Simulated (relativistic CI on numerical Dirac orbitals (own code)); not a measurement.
A reference radial Dirac CI calculation of At gave the lowest total energy -22862.05546 Ha in 27 SCF steps, from this input:

```
atom At  Z=85  charge=0  electrons=85
nucleus A=210  rms_radius_fm=5.5391
hamiltonian dirac-coulomb  breit=on  qed=on  c_scale=1
orbitals kli  potential=per-configuration
slater_scale 1
correlation none
mixing on
grid step=0.0125 r_max=259.4
scf mixing=0.4 start=green max_iterations=150 tolerance=2e-08 node_fill=0.05
configurations
  [Xe] 4f14 5d10 6s2 6p5
  [Xe] 4f14 5d10 6s2 6p4 6d
end
```

One setting was then changed, and the output read:

```
SCF 1: [Xe] 4f14 5d10 6s2 6p5
 iter      energy (Ha)   residual   last orbital (Ha)
    1    -22893.305478   1.91e+00     -0.47025
    2    -22908.096649   7.08e-01     -0.28438
    3    -22909.422859   3.19e-01     -0.30656
    4    -22909.688518   3.63e-02     -0.34935
    5    -22909.689649   2.20e-02     -0.33568
    6    -22909.691814   1.55e-02     -0.34361
    7    -22909.691904   2.31e-04     -0.34063
    8    -22909.691904   3.78e-05     -0.34062
    9    -22909.691904   3.72e-06     -0.34062
   10    -22909.691904   5.86e-07     -0.34062
   11    -22909.691904   2.57e-08     -0.34062
   12    -22909.691904   4.36e-09     -0.34062
SCF 2: [Xe] 4f14 5d10 6s2 6p4 6d
 iter      energy (Ha)   residual   last orbital (Ha)
    1    -22893.477917   1.86e+00     -0.06506
    2    -22907.763809   7.09e-01     -0.05875
    3    -22909.124726   3.17e-01     -0.06127
    4    -22909.381332   6.56e-02     -0.06323
    5    -22909.389405   9.59e-03     -0.06157
    6    -22909.390353   2.66e-03     -0.06150
    7    -22909.390516   8.86e-04     -0.06133
    8    -22909.390555   2.08e-04     -0.06131
    9    -22909.390557   1.15e-04     -0.06130
   10    -22909.390553   1.31e-06     -0.06129
   11    -22909.390553   3.25e-07     -0.06129
   12    -22909.390553   6.62e-08     -0.06129
   13    -22909.390553   3.61e-08     -0.06129
   14    -22909.390553   1.90e-08     -0.06129
orbital energies (Ha): 5s -6.9137  5p1/2 -5.1847  5p3/2 -4.1010  5d3/2 -1.6442  5d5/2 -1.5027  6s -0.8249  6p1/2 -0.4470  6p3/2 -0.3406
configuration averages (Ha): Dirac-Coulomb, Breit, QED
  6p5                         -22909.691904   28.168010   19.515478
  6p4 6d                      -22909.390553   28.167504   19.515582
levels: no., configuration, term, J, E (cm-1), weight
   1 6p5                    2P*  3/2              0.0  1.00
   2 6p5                    2P*  1/2          24074.1  1.00
   3 6p4 6d                 4D   7/2          52420.3  0.58
   4 6p4 6d                 4D   5/2          52666.6  0.55
   5 6p4 6d                 4D   3/2          52878.1  0.40
   6 6p4 6d                 4F   9/2          53060.7  0.79
   7 6p4 6d                 2P   1/2          53102.7  0.60
   8 6p4 6d                 2F   7/2          54101.6  0.57
   9 6p4 6d                 4P   1/2          54992.9  0.56
  10 6p4 6d                 2D   3/2          56028.9  0.38
  11 6p4 6d                 2D   5/2          56844.4  0.49
  12 6p4 6d                 2D   3/2          64844.6  0.45
  13 6p4 6d                 2D   5/2          65002.3  0.46
  14 6p4 6d                 4D   1/2          76216.7  0.76
lowest total energy -22862.044978 Ha
end: converged
```

Q: Which setting was changed?
A. charge
B. QED terms
C. node fill of the KLI weights
D. start potential

A: C. The node fill of the KLI weights 0.01.
